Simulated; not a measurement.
Reactions of C2H5PSi (`C#C[SiH2]P`).

Isolated molecules relaxed with PBE0-D4/def2-TZVP; ΔE leaves out vibrations. CCSD(T)/CBS is the MP2 limit (def2-TZVPP, def2-QZVPP) plus CCSD(T) − MP2 in def2-TZVPP, frozen cores. This one scheme is used for every species. Functionals use def2-TZVPP. For Ga outer-core shells are correlated without core-valence functions, which leaves a few kJ/mol of doubt a bond. Scalar relativity is left out up to krypton. Each species was taken in one conformer, which may not be the lowest.

```
                                                         reaction  HF/CBS(def2) (eV)  PBE0-D4 (eV)  ωB97X-V (eV)
                          `C#C[SiH2]P` + NH₃ → `C#C[SiH2]N` + PH₃              -0.51         -0.21         -0.33
                        `C#C[SiH2]P` + `BC` → `BCC#C` + `[SiH3]P`               0.57          0.56          0.57
     `C#C[SiH2]P` + `[AlH2][SiH3]` → `C#C[SiH2][AlH][SiH3]` + PH₃               0.41         -0.20         -0.01
    `C#C[SiH2]P` + `[SiH3][GaH2]` → `[SiH3]P` + `C#C[SiH2][GaH2]`               0.01          0.01          0.02
                      `C#C[SiH2]P` + `OCS` → `OCSP` + `C#C[SiH3]`               0.03          0.05          0.04
`C#C[SiH2]P` + `F[SiH2]S[SiH3]` → `C#C[SiH2]S[SiH3]` + `F[SiH2]P`               0.11          0.09          0.09
```

Q: Give the CCSD(T)/CBS values in the same order. (Estimate.)

A: The calculation gave: -0.30, 0.64, -0.02, 0.02, 0.03, 0.08 eV.

Largest T1 diagnostic: 0.015, for `C#C[SiH2][AlH][SiH3]`.

Wall times of runs on species here (4 to 12 atoms): PBE0-D4/def2-TZVPP single point (17 runs), 0.46 to 7.5 s each; PBE0-D4/def2-TZVP vibrational analysis (16 runs), 7.5 s to 8.5 min each. They ran on 2 to 4 threads of various AMD EPYC, Arm Neoverse and Intel Xeon processors (where recorded). Some hosts were shared, and the program was a development build.
